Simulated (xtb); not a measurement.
CN (SMILES [C]#N), doublet, from a rough starting geometry.

The xtb input:
```
$ xtb mol.xyz --gfn 2 --uhf 1 --opt vtight --json

# file mol.xyz
2

C     -0.01331058     0.03238933    -0.55778608
N      0.01537250    -0.02337034     0.58175084
```

Problem. Give the dipole moment at the level GFN2-xTB (xtb).

Solution. 0.60 D

Problem. Give the total energy at the end of the optimisation at the level GFN2-xTB.

Solution. -4.8960 Eh
